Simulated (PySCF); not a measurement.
Caution: the highest occupied level lies above zero, a sign of self-interaction error and of too few diffuse functions.

```xyz
5

O     -1.8008    -0.7539     0.2485
C     -0.7256    -0.1600     0.0812
Al     1.1840    -0.6829    -0.0082
H     -0.7861     0.9667    -0.0621
H      2.1285     0.6301    -0.2593
```

Charge -1, multiplicity 3.

### Question
Give the Mulliken and meta-Löwdin atomic charges from B3LYP-D3(BJ)/def2-TZVPD (PySCF).

### Answer

```json
[
 {"atom": "O1", "Mulliken (e)": "-0.58", "meta-Löwdin (e)": "-0.50"},
 {"atom": "C2", "Mulliken (e)": "0.06", "meta-Löwdin (e)": "-0.04"},
 {"atom": "Al3", "Mulliken (e)": "-0.61", "meta-Löwdin (e)": "-0.28"},
 {"atom": "H4", "Mulliken (e)": "0.23", "meta-Löwdin (e)": "0.01"},
 {"atom": "H5", "Mulliken (e)": "-0.10", "meta-Löwdin (e)": "-0.19"}
]
```
